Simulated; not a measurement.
Reactions of GeH$_{7}$NSi (`[SiH3][NH][GeH3]`).

Calculated with an electronic-structure code (gas phase, PBE0-D4/def2-TZVP geometries, no zero-point term in ΔE). CCSD(T)/CBS is the MP2 limit (def2-TZVPP, def2-QZVPP) plus CCSD(T) − MP2 in def2-TZVPP, frozen cores. This one scheme is used for every species. Functionals use def2-TZVPP. def2 core potentials past Kr. For Br, Ga, Ge, In outer-core shells are correlated without core-valence functions, which leaves a few kJ/mol of doubt a bond. Scalar relativity is left out up to krypton. One conformer a species, not always the lowest.

| reaction | ωB97M-V (kcal/mol) | CCSD(T)/CBS(def2) (kcal/mol) |
| --- | --- | --- |
| `[SiH3][NH][GeH3]` + `N[SiH](O)Cl` → `N[SiH](Cl)O[SiH3]` + `[NH2][GeH3]` | -11.2 | -11.3 |
| `[SiH3][NH][GeH3]` + H₂S → `[SiH3]S` + `[NH2][GeH3]` | 0.1 | 0.3 |
| `[SiH3][NH][GeH3]` + `CB[SiH](C)F` → `C[SiH](F)B[SiH3]` + `C[NH][GeH3]` | 37.6 | 36.7 |
| `[SiH3][NH][GeH3]` + `N[SiH2][SiH3]` → `[SiH3][SiH2][NH][GeH3]` + `N[SiH3]` | -0.1 | -0.3 |
| `[SiH3][NH][GeH3]` + `NC[SiH2]S` → `NC[SiH2]S[SiH3]` + `[NH2][GeH3]` | -1.9 | -1.8 |
| `[SiH3][NH][GeH3]` + `[OH][Ga]([OH])[Br]` → `[OH][Ga]([Br])[O][SiH3]` + `[NH2][GeH3]` | -10.2 | -10.4 |
| `[SiH3][NH][GeH3]` + `[CH3][GeH2][C]1=CC1` → `C[SiH2][NH][GeH3]` + `[GeH3][C]1=CC1` | -4.6 | -3.9 |
| `[SiH3][NH][GeH3]` + `C[SiH2]N` → `C[SiH2][NH][GeH3]` + `N[SiH3]` | -0.3 | -0.4 |
| `[SiH3][NH][GeH3]` + CH₃OH → `O[CH2][GeH3]` + `N[SiH3]` | 8.0 | 8.5 |
| `[SiH3][NH][GeH3]` + `[CH3][In]([OH])[F]` → `[CH3][In]([F])[O][SiH3]` + `[NH2][GeH3]` | -12.1 | -12.3 |

Largest T1 diagnostic: 0.016, for `[CH3][In]([OH])[F]`.

Wall-clock times of runs on species here (3 to 14 atoms): PBE0-D4/def2-TZVPP single point (24 runs), 0.25 to 9.5 s each on 2 to 4 threads, plus one NVIDIA H100 GPU for 3 of the runs; PBE0-D4/def2-TZVP vibrational analysis (18 runs), 2.9 s to 3.1 min each on 2 to 4 threads, plus one NVIDIA H100 GPU for 3 of the runs. They ran on various AMD EPYC and Arm Neoverse processors (where recorded). Some hosts and some GPUs were shared, and the program was a development build.
